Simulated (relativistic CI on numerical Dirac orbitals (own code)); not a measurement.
# Electric-dipole lines of Cn CII

Computed by Dirac-Coulomb-Breit CI, KLI orbitals optimised for each configuration, QED by a radiative potential, unscaled Slater integrals (own radial code, finite nucleus).

Configuration list (outside the closed core [Ne]): 3s, 3p, 3d, 4s, 4p, 4d, 4f, 5s, 5p, 5d, 5f, 5g, 6s, 6p, 6d. Levels of other configurations are missing.

```
λ vac (nm)           Lower           Upper   A (s⁻¹)  log gf  S velocity/length
   0.11949    3d ²D5/2 [5]  5f ²F°7/2 [19]  5.17e+14   -0.05               1.00
   0.15716   3p ²P°3/2 [3]   4d ²D5/2 [10]  7.36e+14    0.21               0.99
   0.16250    3d ²D3/2 [4]  4f ²F°5/2 [11]  1.52e+15    0.56               1.00
   0.17278    3d ²D5/2 [5]  4f ²F°7/2 [12]  1.51e+15    0.73               1.00
   0.20146   3p ²P°3/2 [3]    4s ²S1/2 [6]  5.04e+14   -0.21               1.00
   0.34077   4p ²P°3/2 [8]   5d ²D5/2 [17]  1.43e+14    0.18               1.00
   0.34951    4d ²D3/2 [9]  5f ²F°5/2 [18]  2.64e+14    0.46               1.00
   0.36548   3p ²P°1/2 [2]    3d ²D3/2 [4]  1.11e+14   -0.05               1.02
   0.36641    3s ²S1/2 [1]   3p ²P°3/2 [3]  1.47e+14    0.07               1.00
   0.36903   4d ²D5/2 [10]  5f ²F°7/2 [19]  2.79e+14    0.66               1.00
   0.37450  4f ²F°5/2 [11]   5g ²G7/2 [20]  4.58e+14    0.89               1.00
   0.38315  4f ²F°7/2 [12]   5g ²G9/2 [21]  4.60e+14    1.01               1.00
   0.44719   4p ²P°3/2 [8]   5s ²S1/2 [13]  1.60e+14   -0.02               1.00
   0.63078  5p ²P°3/2 [15]   6d ²D5/2 [26]  4.09e+13    0.17               0.99
   0.90209    4s ²S1/2 [6]   4p ²P°3/2 [8]  3.42e+13    0.22               1.01
   0.90445   4p ²P°1/2 [7]    4d ²D3/2 [9]  3.12e+13    0.18               1.01
    1.8136   5s ²S1/2 [13]  5p ²P°3/2 [15]  1.09e+13    0.33               1.01
    1.8191  5p ²P°1/2 [14]   5d ²D3/2 [16]  1.05e+13    0.32               1.01
    3.2028   6s ²S1/2 [22]  6p ²P°3/2 [24]  4.22e+12    0.41               1.02
    3.2113  6p ²P°1/2 [23]   6d ²D3/2 [25]  4.18e+12    0.41               1.02
```

Terms are leading LS components. Brackets give the number of a level in order of energy, since labels repeat. The list gives strong lines, with weight on those to low levels. Levels whose partners in the same complex of configurations lie outside the list can be far off, and so can their lines. Rates are taken at the computed energies, electric ones in the length gauge. A velocity-to-length ratio far from 1 marks an uncertain rate.

At this charge energies of transitions that change n are usually good to better than 1 %, and those within a shell (Δn = 0) to a few per cent.

From the table, what is the radiative lifetime of 5f ²F°7/2?

The listed rates from this level add up to about 7.96e+14 s⁻¹, 100 % of its decay; with all channels τ = 1.25e-15 s.

Timing: the calculation behind this took 1.1 s of wall time on one thread (processor not recorded).
